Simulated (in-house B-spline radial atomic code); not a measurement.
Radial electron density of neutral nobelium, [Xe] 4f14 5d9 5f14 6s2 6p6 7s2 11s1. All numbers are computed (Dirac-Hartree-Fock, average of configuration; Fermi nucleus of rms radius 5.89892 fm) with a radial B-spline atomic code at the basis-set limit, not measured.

Columns: r (bohr), 4πr²n(r) (electrons per bohr), bar.

```
0.000196    4.748 #
0.000262    7.259 ##
 0.00035    10.87 ##
0.000468    16.03 ###
0.000625    23.23 #####
0.000835    33.15 #######
 0.00112    46.68 ##########
 0.00149    63.72 ##############
 0.00199    85.01 ##################
 0.00266    109.5 ########################
 0.00356    134.9 #############################
 0.00476    156.3 ##################################
 0.00636    168.3 #####################################
 0.00849    166.9 ####################################
  0.0113    155.2 ##################################
  0.0152    145.6 ################################
  0.0203    155.9 ##################################
  0.0271    185.1 ########################################
  0.0362    202.5 ############################################
  0.0484    183.3 ########################################
  0.0646      165 ####################################
  0.0863    190.2 #########################################
   0.115    194.9 ##########################################
   0.154    143.4 ###############################
   0.206    140.6 ###############################
   0.275    145.6 ################################
   0.368    83.96 ##################
   0.492    54.76 ############
   0.657     51.5 ###########
   0.878    34.69 ########
    1.17    20.18 ####
    1.57    9.547 ##
    2.09    3.409 #
     2.8    1.303 
    3.74   0.6413 
       5   0.2069 
    6.68  0.03519 
    8.92 0.003165 
    11.9 0.004192 
    15.9 0.009899 
    21.3 0.001967 
    28.5  0.01665 
      38  0.00397 
    50.8   0.0381 
    67.9 0.007902 
    90.7 0.000117 
     121 8.615e-08 
     162 1.244e-12
```

On this grid the curve has 7 maxima, near 0.00636, 0.0362, 0.115, 0.275, 15.9, 28.5, 50.8 bohr.

The 5d5/2 radial function P(r) = rR(r), positive near the nucleus, with its small component Q(r) (sign convention: Q ≈ (P' + κP/r)/2c):

```json
{"r (bohr)": "0.00476", "P": "0.002074", "Q": "-0.0002587"}
{"r (bohr)": "0.00849", "P": "0.009846", "Q": "-0.001221"}
{"r (bohr)": "0.0152", "P": "0.04284", "Q": "-0.00529"}
{"r (bohr)": "0.0271", "P": "0.155", "Q": "-0.01916"}
{"r (bohr)": "0.0484", "P": "0.4081", "Q": "-0.05185"}
{"r (bohr)": "0.0863", "P": "0.5403", "Q": "-0.08157"}
{"r (bohr)": "0.154", "P": "-0.203", "Q": "-0.03185"}
{"r (bohr)": "0.275", "P": "-0.7023", "Q": "0.0443"}
{"r (bohr)": "0.492", "P": "0.9482", "Q": "-0.0007246"}
{"r (bohr)": "0.878", "P": "1.091", "Q": "-0.021"}
{"r (bohr)": "1.57", "P": "0.177", "Q": "-0.003132"}
{"r (bohr)": "2.8", "P": "0.005153", "Q": "-7.045e-05"}
```

The calculation behind this took 9.4 s of wall time on one thread (processor not recorded).
